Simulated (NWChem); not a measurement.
```tsv
	SMILES	formula	geometry optimised at
A	[SiH3][Sn][SiH3]	SnSi2H6, singlet	PBE0/def2-SVP
B	[F][Ga]([OH])[NH2]	GaNH3OF	PBE0/def2-SVP
C	[F][Ga]([F])[AsH2]	GaAsH2F2	PBE0/def2-SVP
D	FB(F)[AsH2]	BAsH2F2	PBE0/def2-SVP
```

### Question
Rank by vertical ionisation energy (ΔSCF), lowest first, as NWChem gives it at PBE/def2-SVP; def2 core potentials past Kr. Flexible species stand in one conformer each, which need not be the lowest.

### Answer
A (8.12 eV), B (9.75 eV), D (10.13 eV), C (10.38 eV)
